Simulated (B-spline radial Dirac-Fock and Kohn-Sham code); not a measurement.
## Md²⁺: N5-O23O23 lines in intermediate coupling

System: Md²⁺, [Rn] 5f13, inside a Watson sphere of charge -2 and radius 1.6 Å (a model of the Madelung potential; inside it an electron's potential energy is raised by 18.0 eV).

The computed values come from a radial finite-basis atomic code: Dirac-Fock energy differences between relaxed states, corrected for Breit and QED terms. The two-hole levels come from diagonalising the Coulomb interaction among the jj configurations; intensities are independent-particle Coulomb rates. Kinetic energies are from the vacuum level. Electron correlation is not included. Open outer shells are spectators and are not coupled to the holes.

```csv
kinetic energy (eV),J,leading jj holes (weight),leading LS term (weight),intensity (%)
234.7,0,O2O2 (1.00),³P0 (0.64),7.6
338.5,2,O2O3 (1.00),¹D2 (0.69),68.7
341.6,1,O2O3 (1.00),³P1 (1.00),2.9
436.5,0,O3O3 (1.00),¹S0 (0.64),2.0
442.8,2,O3O3 (1.00),³P2 (0.69),18.8
```

The strongest line, by its leading LS label ¹D2, lies at 338.5 eV. The mean weight of the leading component is 1.00 in jj and 0.73 in LS coupling, so jj labels describe these levels better.
